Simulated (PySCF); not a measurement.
**Rn²⁺ (radon, charge +2) across methods**

[Xe] 4f14 5d10 6s2 6p4, high-spin 3P determinant. All numbers are calculated (PySCF 2.14, scalar relativity by spin-free X2C-1e, in x2c-TZVPPall with one added diffuse shell each of s, p, d, f type (12s8p7d4f, 99 functions)).

```
method   E (hartree)  mean ε 6s β (eV)  mean ε 6p α (eV)  mean ε 6p β (eV)  Σ⟨r²⟩ (bohr²)   ⟨S²⟩
 B97-3     -23560.85           -41.051           -27.053           -25.429          55.78  2.003
   LDA     -23547.69           -39.998           -25.843           -24.423          55.81  2.001
r2SCAN     -23561.39           -39.722           -26.198           -24.457          55.83  2.005
 M06-L     -23560.43           -39.130           -25.397           -23.990          55.99  2.002
   PBE     -23561.56           -39.523           -25.705           -24.189          55.88  2.002
   UHF  -23554.96303           -44.234           -30.403           -28.169          56.24  2.008
   M06     -23561.63           -40.560           -26.628           -25.086          56.12  2.001
```

(1) Estimate the same row for PBE0.

Spin-orbit coupling is strong in this species (close to jj coupling), so the high-spin LS determinant is a model state, not a physical level.

## Answers

(1) E (hartree) = -23561.21; mean ε 6s β (eV) = -41.043; mean ε 6p α (eV) = -27.119; mean ε 6p β (eV) = -25.457; Σ⟨r²⟩ (bohr²) = 55.83; ⟨S²⟩ = 2.003.
